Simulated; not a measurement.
Species: Ac XXXI. Configuration: [Kr] 4d10 4f13.

Method: scalar-relativistic Kohn-Sham, PBEsol, spin-polarised, spherical densities, finite nucleus; open shells are filled with parallel spins first (spin-orbit coupling, left out, can overturn this in heavy ions); Fermi nuclear charge, rms radius 5.6697 fm; computed with a radial shooting solver on a logarithmic mesh with Libxc functionals.

Energy parts (hartree):
part                       energy
total                 -25268.7215
kinetic                29350.2045
electron-nucleus      -61692.4996
Hartree                 7478.3397
exchange-correlation    -404.7662

Orbitals (lengths in bohr, moments of r in powers of bohr; r(max) is where P^2 peaks):
| orbital | occ. | eigenvalue (hartree) | r(max) |
|---|---|---|---|
| 1s up | 1 | -3963.628 | 0.008620 |
| 1s down | 1 | -3963.628 | 0.008620 |
| 2s up | 1 | -758.2675 | 0.05081 |
| 2s down | 1 | -758.2654 | 0.05081 |
| 2p up | 3 | -642.4988 | 0.04302 |
| 2p down | 3 | -642.4971 | 0.04302 |
| 3s up | 1 | -212.7024 | 0.1434 |
| 3s down | 1 | -212.6597 | 0.1434 |
| 3p up | 3 | -180.2292 | 0.1453 |
| 3p down | 3 | -180.1846 | 0.1453 |
| 3d up | 5 | -150.6094 | 0.1185 |
| 3d down | 5 | -150.5746 | 0.1185 |
| 4s up | 1 | -75.45904 | 0.3185 |
| 4s down | 1 | -75.39566 | 0.3185 |
| 4p up | 3 | -64.65164 | 0.3379 |
| 4p down | 3 | -64.59201 | 0.3379 |
| 4d up | 5 | -53.32273 | 0.3397 |
| 4d down | 5 | -53.26402 | 0.3398 |
| 4f up | 7 | -41.25079 | 0.2934 |
| 4f down | 6 | -41.18537 | 0.2936 |

The highest occupied level is 4f down at -1120.7 eV. The density falls to 0.001 e/bohr^3 at r = 1.16 bohr. Spin moment in Bohr magnetons: 1. Summed over all electrons, <r^2> = 5.064 bohr^2, which gives a Langevin (diamagnetic) susceptibility term of -4.01 x 10^-6 cm^3/mol. The electron density at the nucleus is 5.293e+06 e/bohr^3 (large components only). For comparison, the ionisation energy in NIST's Atomic Spectra Database is 1100 eV (theoretical). In exact Kohn-Sham theory the highest level is minus the ionisation energy, but local and semilocal functionals leave it too shallow, through self-interaction and a potential that decays too fast; potentials with the right tail come closer. The spin density at the nucleus is -13.98 e/bohr^3 (1s 0.03, 2s -3.07, 3s -24.17, 4s 13.23).

Time and hardware: the run behind this took 0.18 s of wall time on one thread (processor not recorded).
